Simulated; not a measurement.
A nudged elastic band was laid between two geometries of C2H12BNSi (17 atoms, charge 0, multiplicity 1).

All numbers below come from RKS B3LYP-D4/def2-SVP.

```yaml
movable_images: 5
climbing_image: yes
spring: 5.0 eV/Å²
optimiser: quadratic models (default)
start_path: through a guess of the saddle point
force_threshold: 0.05 eV/Å
iteration_limit: 60
end_points: relaxed
```

Initial state:

```xyz
17
Properties=species:S:1:pos:R:3
B -0.001 0.172 0.131
H 0.133 -0.453 1.185
C 1.319 0.107 -0.801
H 1.483 -0.935 -1.126
H 1.253 0.706 -1.730
H 2.247 0.412 -0.280
C -1.407 -0.145 -0.602
H -1.428 -1.208 -0.902
H -2.292 0.003 0.048
H -1.581 0.434 -1.530
N -0.107 1.781 0.721
H 0.740 1.921 1.278
Si -0.311 3.115 -0.505
H -0.380 2.563 -1.873
H -1.565 3.832 -0.154
H 0.858 4.021 -0.351
H -0.881 1.774 1.389
```

Final state:

```xyz
17
Properties=species:S:1:pos:R:3
B 0.137 0.565 -0.783
H 0.258 1.043 3.155
C 1.327 -0.480 -0.771
H 1.041 -1.385 -0.205
H 1.546 -0.829 -1.796
H 2.266 -0.097 -0.338
C -1.274 0.141 -1.370
H -1.674 -0.718 -0.801
H -2.049 0.925 -1.369
H -1.164 -0.215 -2.409
N 0.337 1.872 -0.263
H 1.269 2.077 0.091
Si -0.808 3.208 -0.186
H -1.287 3.607 -1.541
H -1.997 2.870 0.647
H -0.087 4.357 0.433
H 0.237 1.160 2.403
```

Task: Which bonds break or form, and what moves?

Result: Bonds broken: B1–H2, N11–H17. Bonds formed: H2–H17. C2H12BNSi becomes C2H10BNSi + H2.

Task: Give the energies along the band, and the barrier.

Result: It converged. The highest image is number 2 of 0 to 6, 27.0 kcal/mol above the first end and 40.0 kcal/mol above the last; the last end lies 12.9 kcal/mol below the first. Neighbouring images differ by up to 1.5 eV, so the band resolves the path poorly. A vibrational analysis at the climbing image gives one clearly imaginary mode, 1347i cm⁻¹: a first-order saddle point. The orbitals stay closed-shell, which can raise the energy where a bond breaks towards radicals; this wasn't checked here.

```tsv
image	path coordinate (Å)	energy (kcal/mol)	B1–H2 (Å)	N11–H17 (Å)	H2–H17 (Å)
0	0.00	0.0	1.23	1.02	2.46
1	2.04	0.1	1.23	1.02	2.27
2	4.08	27.0	1.41	1.34	1.03
3	5.19	-7.2	2.41	2.28	0.76
4	6.30	-12.4	3.21	2.79	0.76
5	7.42	-12.9	3.64	2.79	0.76
6	8.53	-12.9	3.97	2.76	0.76
```

Task: What is the geometry of the highest image?

Result: 
```xyz
17
Properties=species:S:1:pos:R:3:forces:R:3
B 0.076 0.402 -0.083 -0.01 -0.04 -0.05
H -0.150 0.120 1.276 -0.01 -0.01 0.02
C 1.414 -0.370 -0.480 0.00 0.01 0.00
H 1.288 -1.464 -0.440 0.00 0.00 0.00
H 1.685 -0.113 -1.521 0.00 0.00 0.00
H 2.280 -0.114 0.156 0.00 0.00 0.00
C -1.294 0.062 -0.830 0.00 0.01 0.01
H -1.530 -1.013 -0.760 0.00 0.00 0.00
H -2.172 0.611 -0.450 0.01 0.00 0.00
H -1.199 0.299 -1.906 0.00 0.00 0.00
N 0.320 1.987 0.158 0.00 0.01 0.01
H 1.309 2.226 0.205 0.00 0.01 -0.01
Si -0.765 3.293 -0.307 0.01 -0.01 0.01
H -1.075 3.303 -1.765 0.00 0.00 0.00
H -2.044 3.173 0.448 0.00 0.00 0.00
H -0.093 4.575 0.052 0.00 0.00 0.00
H 0.029 1.123 1.146 0.00 0.02 0.02
```

The band took 23 iterations and roughly 18 core-minutes.

Time of the run: 4.7 min on 4 threads of Arm Neoverse V1 (shared host), peak memory 0.39 GiB.
